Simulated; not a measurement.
A set of 12 reactions (redistribution), with CCSD(T)/CBS values in kJ/mol:

```
                                                                                                           reaction     ΔE
                                        `[SiH3]C([SiH3])S` + `N=C(F)O[SiH3]` → `N=C([SiH3])O[SiH3]` + `FC([SiH3])S`   45.8
                                            `BOC(C)=O` + `[CH3][AlH][O][SiH3]` → `B[O][AlH][CH3]` + `CC(=O)O[SiH3]`   -5.9
                              `N[Si](F)([SiH3])S` + `[BH]1[SiH2][GeH2]1` → `N[SiH]([SiH3])S` + `F[SiH]1[BH][GeH2]1`   21.9
                                              `C[AsH][SiH3]` + `C[CH](O)[GaH2]` → `O[AsH][SiH3]` + `C[CH](C)[GaH2]`  -33.7
      `C[N](C)[In]([OH])[F]` + `[NH2][Ti]([NH2])([NH2])[F]` → `[OH][In]([F])[F]` + `C[N](C)[Ti]([NH2])([NH2])[NH2]`   64.2
`[CH3][Mo]([F])(=[S])=[S]` + `[NH]=[Nb]([NH2])([F])[Cl]` → `[NH2][Mo]([F])(=[S])=[S]` + `[CH3][Nb](=[NH])([F])[Cl]`   27.2
                                `O=C=[N][Hf]([OH])([OH])[OH]` + `FB(F)I` → `[OH][Hf]([OH])([OH])[I]` + `O=C=NB(F)F`  -67.7
                    `N[SiH2][CH2][GeH3]` + `N[SiH2][NH][AlH][F]` → `N[SiH2][CH2][GeH2][NH2]` + `[F][AlH][NH][SiH3]`   50.1
                                                                  `BSBS` + `O[CH2][ZnH]` → `BSB` + `O[CH2][Zn][SH]`  -23.6
                                               `C[CH](C)[MgH]` + `C[CH2][AlH2]` → `[CH3][MgH]` + `CC(C)[CH2][AlH2]`  -46.7
                     `F[SiH]([SiH3])[CH2][AlH2]` + `C[NH][AlH][SH]` → `F[SiH2][CH2][AlH2]` + `[SiH3]C[NH][AlH][SH]`   12.2
                                        `O[SiH2][SiH2]O` + `[SiH3]O[CH2][ZnH]` → `O[SiH2][SiH2][ZnH]` + `OCO[SiH3]`   71.1
```

Program: an electronic-structure code. Geometries: PBE0-D4/def2-TZVP. ΔE: electronic, gas phase. CCSD(T)/CBS is the MP2 limit (def2-TZVPP, def2-QZVPP) plus CCSD(T) − MP2 in def2-TZVPP, frozen cores. DFT in def2-TZVPP. B3LYP here is the variant with VWN-RPA as its local correlation; programs differ in this. Elements past krypton have def2 core potentials. For As, Ga, Ge, Hf, I, In, Mg, Mo, Nb, Ti outer-core shells are correlated without core-valence functions, which leaves a few kJ/mol of doubt a bond. Scalar relativity is left out up to krypton. One conformer a species, not always the lowest. Close contacts that the SMILES don't draw, and that count in the energies: Ga···O 2.32 Å in `C[CH](O)[GaH2]`.

Task: Give the mean, mean absolute and largest difference (level minus CCSD(T)/CBS, kJ/mol) for: PBE-D4, r2SCAN-D4, PBE0-D4, B3LYP-D4, ωB97M-V, B2PLYP, PBE, B3LYP, CCSD/def2-TZVPP, CCSD(T)/def2-TZVPP, HF/def2-QZVPP, SCS-MP2/def2-QZVPP, MP2/CBS(def2), CCSD/CBS(def2). (Best estimate.)

Result: The calculation gave: 
```json
{"level": "PBE-D4", "mean": "0.3", "mean absolute": "8.4", "largest": "-21.2"}
{"level": "r2SCAN-D4", "mean": "0.9", "mean absolute": "5.7", "largest": "10.6"}
{"level": "PBE0-D4", "mean": "0.5", "mean absolute": "6.8", "largest": "-20.5"}
{"level": "B3LYP-D4", "mean": "-1.0", "mean absolute": "3.7", "largest": "8.2"}
{"level": "ωB97M-V", "mean": "0.7", "mean absolute": "2.9", "largest": "9.4"}
{"level": "B2PLYP", "mean": "-0.6", "mean absolute": "3.3", "largest": "6.9"}
{"level": "PBE", "mean": "0.4", "mean absolute": "8.9", "largest": "-22.6"}
{"level": "B3LYP", "mean": "-0.8", "mean absolute": "5.7", "largest": "13.2"}
{"level": "CCSD/def2-TZVPP", "mean": "1.1", "mean absolute": "3.0", "largest": "9.6"}
{"level": "CCSD(T)/def2-TZVPP", "mean": "0.7", "mean absolute": "2.4", "largest": "7.5"}
{"level": "HF/def2-QZVPP", "mean": "-2.8", "mean absolute": "10.6", "largest": "-23.7"}
{"level": "SCS-MP2/def2-QZVPP", "mean": "-0.4", "mean absolute": "3.5", "largest": "-10.9"}
{"level": "MP2/CBS(def2)", "mean": "-0.2", "mean absolute": "3.4", "largest": "12.2"}
{"level": "CCSD/CBS(def2)", "mean": "0.4", "mean absolute": "2.3", "largest": "6.3"}
```

The largest T1 diagnostic in the set is 0.025, for `[CH3][Mo]([F])(=[S])=[S]` (customary mark 0.02).

CCSD(T)/CBS is a level of theory with its own doubt, and the functionals carry their triple-zeta basis error, so these figures describe this set and don't rank the functionals.

Wall times of runs on species here (4 to 19 atoms): PBE-D4/def2-TZVPP single point (48 runs), 0.55 to 39 s each on 2 to 4 threads, plus one NVIDIA H100 GPU for 3 of the runs; B3LYP-D4/def2-TZVPP single point (48 runs), 0.7 to 19 s each on 2 to 4 threads, plus one NVIDIA H100 GPU for 3 of the runs; B97M-V/def2-TZVPP single point (38 runs), 1.9 to 36 s each on 2 to 4 threads, plus one NVIDIA H100 GPU for one of the runs; MP2/def2-QZVPP single point (42 runs), 4.8 to 68 s each on 2 to 4 threads, plus one NVIDIA H100 GPU for 4 of the runs; CCSD(T)/def2-QZVPP single point (2 runs), 35 to 40 s each on 2 to 4 threads, plus one NVIDIA H100 GPU for one of the runs; PBE0-D4/def2-TZVP vibrational analysis (37 runs), 11 s to 8.3 min each on 2 to 4 threads, plus one NVIDIA H100 GPU for one of the runs. They ran on various AMD EPYC, Arm Neoverse and Intel Xeon processors (where recorded). Some hosts and some GPUs were shared with other jobs. The program was a development build.
